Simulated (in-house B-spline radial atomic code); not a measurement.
HSE06 excitations of Pa⁵⁺

Method: HSE06. Computed with a B-spline radial code for spherical atoms: linear response of the closed shell [Xe] 4f14 5d10 6s2 6p6 with the functional's adiabatic kernel; scalar-relativistic (spin-free one-electron X2C), finite nucleus, no spin-orbit coupling, no double excitations, S, P, D and F terms only; shells from n = 4 respond. Only terms of natural parity with L up to 3 were computed.

Spin-orbit coupling is strong here, so these LS terms don't match observed levels.

Command:
```bash
python run_td.py task.json out
```
Settings (radii: box in bohr, nucleus in fm):
```
Z                        91
electrons                86
configuration            [Xe] 4f14 5d10 6s2 6p6
hamiltonian              x2c
method                   hse06
box_radius               16.35
rms_radius               5.69952
intervals                70
```

Cost of the run: 10 s on 1 thread of Arm Neoverse N1 (shared host).

The lowest states, in the order of their Tamm-Dancoff energies; the method's threshold (minus the highest occupied level) is 71.49 eV. Labels give the largest channel, * marks a mixed state, and oscillator strengths are full-response dipole values. Semilocal kernels can invert the small singlet-triplet splittings of Rydberg terms. Energies in eV:

```json
{"state": "6p → 5f 3D", "full response": "?", "Tamm-Dancoff": "?", "oscillator strength": "-"}
{"state": "6p → 5f 1D", "full response": "19.625", "Tamm-Dancoff": "19.860", "oscillator strength": "-"}
{"state": "6p → 6d 3P", "full response": "25.466", "Tamm-Dancoff": "25.531", "oscillator strength": "-"}
{"state": "6p → 6d 3F", "full response": "25.833", "Tamm-Dancoff": "25.931", "oscillator strength": "-"}
{"state": "6p → 6d 1F", "full response": "?", "Tamm-Dancoff": "?", "oscillator strength": "-"}
{"state": "6p → 7s 3P", "full response": "31.49", "Tamm-Dancoff": "31.50", "oscillator strength": "-"}
```

(1) Where does 6p → 6d 1F lie?

(2) Where does 6p → 5f 3D lie?

(3) How large is the singlet-triplet splitting of 6p → 5f (D terms) in Tamm-Dancoff?

(4) What polarisabilities and dispersion coefficient does the method give?

Results:

(1) At 27.442 eV in full response, 27.465 eV in Tamm-Dancoff.

(2) At 16.403 eV in full response, 16.472 eV in Tamm-Dancoff.

(3) 3.39 eV, from the unrounded values.

(4) Dipole 6.064 bohr³, quadrupole 20.54 bohr⁵, C6 39.48 hartree·bohr⁶ for two such species.
